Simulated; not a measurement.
All-electron atom: Ta in [Xe] 4f14 5d3 6s2.

Calculated with a radial shooting solver on a logarithmic mesh with Libxc functionals: scalar-relativistic Kohn-Sham, exchange-only r2SCAN, spin-polarised, spherical densities, finite nucleus; open shells are filled with parallel spins first (spin-orbit coupling, left out, can overturn this in heavy ions); meta-GGA in the generalised Kohn-Sham scheme; Fermi nuclear charge, rms radius 5.3507 fm.

Energy parts (hartree):
part                   energy
total             -15599.6091
kinetic            17139.4508
electron-nucleus  -38531.5467
Hartree             6103.6985
exchange            -311.2116

Orbitals (lengths in bohr, moments of r in powers of bohr):
[
 {"orbital": "1s up", "occ.": "1", "eigenvalue (hartree)": "-2478.304", "<r^2>": "0.0004789"},
 {"orbital": "1s down", "occ.": "1", "eigenvalue (hartree)": "-2478.304", "<r^2>": "0.0004789"},
 {"orbital": "2s up", "occ.": "1", "eigenvalue (hartree)": "-426.7432", "<r^2>": "0.007374"},
 {"orbital": "2s down", "occ.": "1", "eigenvalue (hartree)": "-426.7373", "<r^2>": "0.007374"},
 {"orbital": "2p up", "occ.": "3", "eigenvalue (hartree)": "-373.8861", "<r^2>": "0.006085"},
 {"orbital": "2p down", "occ.": "3", "eigenvalue (hartree)": "-373.8818", "<r^2>": "0.006085"},
 {"orbital": "3s up", "occ.": "1", "eigenvalue (hartree)": "-98.10166", "<r^2>": "0.04785"},
 {"orbital": "3s down", "occ.": "1", "eigenvalue (hartree)": "-98.10234", "<r^2>": "0.04785"},
 {"orbital": "3p up", "occ.": "3", "eigenvalue (hartree)": "-82.29905", "<r^2>": "0.04859"},
 {"orbital": "3p down", "occ.": "3", "eigenvalue (hartree)": "-82.29931", "<r^2>": "0.04859"},
 {"orbital": "3d up", "occ.": "5", "eigenvalue (hartree)": "-63.82331", "<r^2>": "0.04040"},
 {"orbital": "3d down", "occ.": "5", "eigenvalue (hartree)": "-63.82095", "<r^2>": "0.04041"},
 {"orbital": "4s up", "occ.": "1", "eigenvalue (hartree)": "-20.19986", "<r^2>": "0.2376"},
 {"orbital": "4s down", "occ.": "1", "eigenvalue (hartree)": "-20.19701", "<r^2>": "0.2377"},
 {"orbital": "4p up", "occ.": "3", "eigenvalue (hartree)": "-14.98747", "<r^2>": "0.2703"},
 {"orbital": "4p down", "occ.": "3", "eigenvalue (hartree)": "-14.98514", "<r^2>": "0.2703"},
 {"orbital": "4d up", "occ.": "5", "eigenvalue (hartree)": "-8.27544", "<r^2>": "0.3174"},
 {"orbital": "4d down", "occ.": "5", "eigenvalue (hartree)": "-8.27219", "<r^2>": "0.3171"},
 {"orbital": "4f up", "occ.": "7", "eigenvalue (hartree)": "-0.87451", "<r^2>": "0.5279"},
 {"orbital": "4f down", "occ.": "7", "eigenvalue (hartree)": "-0.86292", "<r^2>": "0.5129"},
 {"orbital": "5s up", "occ.": "1", "eigenvalue (hartree)": "-2.73696", "<r^2>": "1.387"},
 {"orbital": "5s down", "occ.": "1", "eigenvalue (hartree)": "-2.68545", "<r^2>": "1.358"},
 {"orbital": "5p up", "occ.": "3", "eigenvalue (hartree)": "-1.49186", "<r^2>": "1.934"},
 {"orbital": "5p down", "occ.": "3", "eigenvalue (hartree)": "-1.41405", "<r^2>": "1.869"},
 {"orbital": "5d up", "occ.": "3", "eigenvalue (hartree)": "-0.13759", "<r^2>": "5.960"},
 {"orbital": "5d down", "occ.": "0", "eigenvalue (hartree)": "-0.03208", "<r^2>": "8.477"},
 {"orbital": "6s up", "occ.": "1", "eigenvalue (hartree)": "-0.20481", "<r^2>": "11.90"},
 {"orbital": "6s down", "occ.": "1", "eigenvalue (hartree)": "-0.13941", "<r^2>": "15.88"}
]

The highest occupied level is 5d up at -3.744 eV. For comparison, the ionisation energy in NIST's Atomic Spectra Database is 7.550 eV (measured). In exact Kohn-Sham theory the highest level is minus the ionisation energy, but local and semilocal functionals leave it too shallow, through self-interaction and a potential that decays too fast; potentials with the right tail come closer. The spin density at the nucleus is 8.75 e/bohr^3 (1s 0.21, 2s -1.19, 3s 0.55, 4s 1.58, 5s -18.35, 6s 25.94). The density falls to 0.001 e/bohr^3 at r = 4.95 bohr.

Cost: the run behind this took 0.25 s (wall time) on one thread (processor not recorded).
